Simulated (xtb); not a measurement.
HB, charge +1, doublet, at a GFN2-xTB geometry (a state made from the parent by changing its charge; the spin is typed, not shown lowest).

Here is a job for xtb.
```
$ xtb mol.xyz --gfn 2 --chrg 1 --uhf 1 --grad --json

# file mol.xyz
2

B     -0.00000000    -0.00000000    -0.19907760
H      0.00000000     0.00000000     0.99538801
```

What does this run give for the total energy, partial charges in atom order?


total energy: -0.9828 Eh
partial charges in atom order: B1 0.73, H2 0.27
